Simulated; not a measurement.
Consider the substitution at a C–N bond: `CN[CH2][SnH3]` + `NC[TeH]` → `CNC[TeH]` + `N[CH2][SnH3]`.

Isolated molecules relaxed with PBE0-D4/def2-TZVP; ΔE leaves out vibrations. CBS: MP2 limit from def2 TZ/QZ plus the TZ coupled-cluster correction, frozen cores. Elements past krypton have def2 core potentials. For Sn, Te outer-core shells are correlated without core-valence functions, which leaves a few kJ/mol of doubt a bond. One conformer a species, not always the lowest.

`CN[CH2][SnH3]`:

Cartesian coordinates in Å:
```
C 0.166 1.907 0.900
N 0.407 0.507 0.622
C -0.463 -0.026 -0.403
Sn -0.062 -2.122 -0.696
H 0.889 2.270 1.633
H 0.220 2.552 0.007
H -0.832 2.025 1.331
H 1.377 0.372 0.367
H -1.501 0.055 -0.067
H -0.401 0.504 -1.369
H -0.664 -3.037 0.612
H 1.635 -2.327 -0.791
H -0.772 -2.680 -2.148
```

`NC[TeH]`:

Z-matrix (Å, degrees):
```
C
Te 1 2.168
N 1 1.439 2 107.9
H 1 1.095 2 106.1 3 -125.7
H 1 1.088 2 107.3 3 117.9
H 2 1.660 1 93.9 3 146.0
H 3 1.012 1 111.4 2 166.7
H 3 1.012 1 111.6 2 -71.4
```

`CNC[TeH]`:

Z-matrix (Å, degrees):
```
C
N 1 1.449
H 1 1.091 2 109.5
H 1 1.102 2 113.9 3 -121.6
H 1 1.093 2 109.4 3 117.8
C 2 1.435 1 112.9 3 177.8
H 2 1.012 1 111.0 3 53.6
Te 6 2.159 2 109.0 1 175.3
H 6 1.099 2 115.7 1 -64.6
H 6 1.091 2 109.3 1 58.0
H 8 1.658 6 93.8 2 135.4
```

`N[CH2][SnH3]`:

```xyz
10

N    -0.048    0.920   -1.307
C     0.037    0.820    0.142
Sn    0.179   -1.257    0.707
H    -0.903    0.506   -1.653
H    -0.043    1.887   -1.608
H     0.963    1.292    0.479
H    -0.786    1.290    0.697
H    -1.043   -2.120   -0.126
H    -0.059   -1.448    2.391
H     1.703   -1.890    0.276
```

```tsv
species	HF/def2-QZVPP energy (Eh)
`CN[CH2][SnH3]`	-348.78664
`NC[TeH]`	-362.25162
`CNC[TeH]`	-401.29322
`N[CH2][SnH3]`	-309.74459
```

Work out ΔE.

ΔE = (-401.29322) + (-309.74459) − (-348.78664) − (-362.25162) = 0.00045 Eh = +1.2 kJ/mol. CCSD(T)/CBS gives +0.9 kJ/mol.

Largest T1 diagnostic among the species: 0.012.

Wall-clock times of runs on species here (8 to 13 atoms): MP2/def2-QZVPP single point (4 runs), 16 to 30 s each; PBE0-D4/def2-TZVP relaxation (4 runs), 22 to 39 s each; PBE0-D4/def2-TZVP vibrational analysis (3 runs), 93 s to 2.3 min each. They ran on 2 to 4 threads of Arm Neoverse V1 or Arm Neoverse V2 (where recorded). Some hosts were shared, so the times are rough. The program was a development build.
